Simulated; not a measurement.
Results of a calculation; reference values are marked as such.
Pm, configuration [Kr] 4d10 4f5 5s2 5p5.5 6s2 7s0.5 (fractional occupations, a model configuration). Level of theory: scalar-relativistic Kohn-Sham, LDA (Slater exchange, Perdew-Wang correlation), spin-polarised, spherical densities, finite nucleus; open shells are filled with parallel spins first (spin-orbit coupling, left out, can overturn this in heavy ions); Fermi nuclear charge, rms radius 4.962 fm (a radial shooting solver on a logarithmic mesh with Libxc functionals).

Normalised radial functions P(r) = r R(r), r in bohr:

r          4f down
0.0009719   0.0000
0.00136     0.0000
0.001918    0.0000
0.002685    0.0000
0.003757    0.0000
0.005257    0.0000
0.007415    0.0000
0.01038     0.0000
0.01452     0.0001
0.02032     0.0003
0.02866     0.0010
0.04011     0.0031
0.05612     0.0094
0.07853     0.0269
0.1108      0.0717
0.155       0.1668
0.2169      0.3381
0.3035      0.5825
0.4282      0.8358
0.5992      0.9640
0.8384      0.9088
1.173       0.7190
1.655       0.4843
2.316       0.2863
3.241       0.1482
4.535       0.0656
6.397       0.0219
8.951       0.0052
12.53       0.0008
17.53       0.0001
24.72       0.0000
34.6        0.0000

4f down (empty): eigenvalue -3.890 eV, 0 radial nodes, <r> = 1.09 bohr, 90 % of the charge inside 1.95 bohr.

Timing: the run behind this took 0.27 s of wall time on one thread (processor not recorded).
